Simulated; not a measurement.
Consider the formal exchange of groups at the Al–C bond: `[OH][AlH][CH]=S` + `C=CCN[SiH3]` → `[OH][AlH][CH2]N[SiH3]` + `C=CC=S`.

Computed with an electronic-structure code on PBE0-D4/def2-TZVP structures; ΔE is electronic, products minus reactants. CBS: MP2 limit from def2 TZ/QZ plus the TZ coupled-cluster correction, frozen cores. Functionals use def2-TZVPP. Each species was taken in one conformer, which may not be the lowest.

Is it downhill or uphill in electronic energy at CCSD(T)/CBS, and by how much? (An estimate is asked.)

The calculation gave: Downhill: ΔE = -0.12 eV.

What do these levels give: r2SCAN-D4, ωB97X-V, B2PLYP, MP2/def2-QZVPP, SCS-MP2/def2-QZVPP, MP2/CBS(def2)? (An estimate is asked.)

Computed: r2SCAN-D4 -0.30, ωB97X-V -0.13, B2PLYP -0.15, MP2/def2-QZVPP -0.16, SCS-MP2/def2-QZVPP -0.10, MP2/CBS(def2) -0.16 eV.

Largest T1 diagnostic among the species: 0.016.

From PBE to PBE0 (25 % exact exchange), in def2-TZVPP and without D4, ΔE moves by +0.05 eV. In def2-TZVPP, CCSD(T) changes the Hartree–Fock value by −0.13 eV (the triples alone add −0.04 eV) and MP2 changes it by −0.17 eV.

Wall-clock times of runs on species here (7 to 14 atoms): PBE0-D4/def2-TZVPP single point (4 runs), 2.8 to 4.6 s each; CCSD(T)/def2-TZVPP single point (4 runs), 51 s to 5.4 min each. They ran on 2 to 4 threads of Arm Neoverse V1 (where recorded). Some hosts were shared, and the program was a development build.
